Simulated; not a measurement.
Question: Species: neutral francium. Configuration: [Rn] 7s1. Method: scalar-relativistic Kohn-Sham, exchange-only PBE, spin-unpolarised, spherical densities, finite nucleus; Fermi nuclear charge, rms radius 5.6951 fm; computed with a radial shooting solver on a logarithmic mesh with Libxc functionals. Some entries of the table are withheld. Estimate them.

orbital  occ.  eigenvalue (hartree)  <r> (bohr)  <1/r> (bohr^-1)
1s          2             -3723.050     0.01480            111.3
2s          2             -681.1395     0.06222              (1)
2p          6             -576.0627     0.05719            22.50
3s          2             -167.9853      0.1605            9.697
3p          6             -138.3553      0.1635              (2)
3d         10             -110.3493      0.1484            8.065
4s          2             -40.59695      0.3503            4.207
4p          6             -30.89431      0.3751            3.747
4d         10             -20.36098         (3)            3.380
4f         14              -8.92599         (4)            3.019
5s          2              -8.09729      0.7500            1.841
5p          6              -5.23126      0.8477            1.588
5d         10              -2.07515       1.035            1.271
6s          2              -1.00743       1.765           0.7366
6p          6              -0.41411       2.277           0.5625
7s          1              -0.06609       5.759           0.2171

Answer: 
(1) 2s <1/r> (bohr^-1): 26.21
(2) 3p <1/r> (bohr^-1): 8.639
(3) 4d <r> (bohr): 0.3914
(4) 4f <r> (bohr): 0.3972

Timing: the run behind this took 0.15 s of wall time on one thread (processor not recorded).
